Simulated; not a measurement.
The meitnerium ion Mt6+, 103 electrons, occupied as [Rn] 5f14 6d3 (not the ground configuration). All-electron calculation, scalar-relativistic Kohn-Sham, LDA (Slater exchange, Perdew-Wang correlation), spin-polarised, spherical densities, finite nucleus; open shells are filled with parallel spins first (spin-orbit coupling, left out, can overturn this in heavy ions); Fermi nuclear charge, rms radius 6.02 fm (estimated from 0.836 A^(1/3) + 0.57 fm). Program: a radial shooting solver on a logarithmic mesh with Libxc functionals.

X-ray form factor f0, the Fourier transform of the density (f0(0) = 103):

| sin(theta)/lambda (1/angstrom) | f0 (electrons) |
|---|---|
| 0.05 | 102.266 |
| 0.1 | 100.155 |
| 0.15 | 96.912 |
| 0.2 | 92.872 |
| 0.25 | 88.382 |
| 0.3 | 83.743 |
| 0.4 | 74.828 |
| 0.5 | 67.031 |
| 0.6 | 60.479 |
| 0.8 | 50.401 |
| 1 | 43.135 |
| 1.25 | 36.533 |
| 1.5 | 31.520 |
| 2 | 23.693 |

The run behind this took 0.35 s of wall time on one thread (processor not recorded).
